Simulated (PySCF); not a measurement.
**Which determinant of BAt lies lowest?**

Unrestricted PBE0; B cc-pVDZ, At cc-pVDZ-PP with ECP60; scalar-relativistic core potentials (PySCF 2.14). Outer shells of the fragments: B 2s2 2p1; At 5d10 6s2 6p5.

Followed along the bond (rough minima from three points):

| 2Ms+1 | unpaired | ⟨S²⟩ at the start | R at minimum (Å) | Te (eV) |
| --- | --- | --- | --- | --- |
| 1 | none | 0.00 | 2.25 | 0.00 |
| 3 | σ ↑, π ↑ | 2.01 | 2.18 | 1.75 |

Solutions found at the starting distance of 2.240 Å, counted from the lowest of them; the search is not exhaustive and high or unbound solutions are not listed, so other states can lie among these:

| 2Ms+1 | unpaired | term | E (eV) | ⟨S²⟩ | ⟨Lz²⟩ | μ (D) |
| --- | --- | --- | --- | --- | --- | --- |
| 1 | none | ¹Σ⁺ | 0.00 | 0.00 | 0.00 | 1.29 |
| 3 | σ ↑, π ↑ | ³Π | 1.77 | 2.01 | 1.01 | 0.71 |
| 1 | σ ↑, π ↓ | mixed | 2.42 | 1.02 | 1.01 | 1.31 |
| 3 | π ↑↑ | mixed | 4.04 | 2.01 | 2.01 | 4.38 |
| 3 | π ↑↑ | mixed | 4.26 | 2.01 | 2.01 | 4.28 |
| 1 | π ↑↓ | mixed | 4.29 | 1.01 | 2.01 | 4.25 |

A term symbol is given only where ⟨S²⟩ and ⟨Lz²⟩ are close to those of a pure state; real π, δ and φ orbitals otherwise mix terms. A positive dipole means B(−)At(+).

Spin–orbit coupling is left out, which matters for elements this heavy, above all for dissociation energies. Counting both spins, an empty level lies below a filled one in some of these solutions, because spin and occupation are held.

Time and hardware: the PySCF run behind this (2 atoms in its input) took 3.6 s of wall time on one thread (processor not recorded).
